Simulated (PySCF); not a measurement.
Structure elucidation problem

An unknown has the formula C4H6F4Si. Its calculated NMR data are:

¹H NMR (400 MHz, computed): δ 5.64 (m, 1H), 4.39 (m, 2H), 0.49 (t, 3H).

¹³C{¹H} NMR (computed): δ 186.6 (C), 131.0 (C), 121.8 (CH), -7.2 (CH3).

A single conformation, no relativistic terms, in vacuum, fast rotation and ring inversion assumed for equivalent nuclei. PBE0/pcSseg-1 with gauge-including orbitals; GFN2-xTB geometry; PySCF.

Shifts are taken against calculated references (same method and geometry level): TMS for ¹H, ¹³C.

What is the structure?

## Answers


- Rings plus π bonds: 1 (no ring in the answer).
- 4 carbon signals for 4 carbons: no two carbons are equivalent.
- Carbon types of the structure: 2 × C, 1 × CH, 1 × CH3, leaving 2 H on heteroatoms.
- δC 186.6: fully substituted alkene carbon.
- δC 131.0: CF3 carbon; 3 electronegative neighbours deshield it.
- δC 121.8: alkene CH; the olefinic region.
- δC -7.2: methyl carbon bonded to Si; an electropositive neighbour leaves it electron-rich and shielded.
- δH 5.64: hydrogen on an alkene CH; a vinylic proton, deshielded by the sp2 carbon and the C=C anisotropy.
- δH 4.39: hydrogen on a silicon bonded to 2 C.
- δH 0.49: hydrogen on a methyl carbon bonded to Si; an electropositive neighbour shields it, as in TMS itself.

The compound is SMILES C[SiH2]/C(F)=C/C(F)(F)F.

The shifts were computed for this structure.

Splittings by ¹⁹F in the carbon and heteronuclear signals aren't shown, as no couplings were computed. Shifts are as computed. Against solution values, carbons near 30 ppm lie about +3 ppm off and those near 130 ppm about +5 ppm. Of 1309 compounds with measured shifts, 239 miss one by over three times the rms of a fit or turn the order of signals round; such compounds aren't used in these exercises. No couplings were computed; multiplicities are counted from neighbouring protons, with m where these are inequivalent, close in shift, in a saturated or five-membered ring or joined by F or P, and br s for small geminal =CH2 splittings.

Timing: the PBE0/pcSseg-1 NMR shielding run behind this (15 atoms in its input) took 67 s (wall time) on one thread of Arm Neoverse N1, with a peak memory of 0.83 GiB. The host was shared with other jobs, which can slow a run.
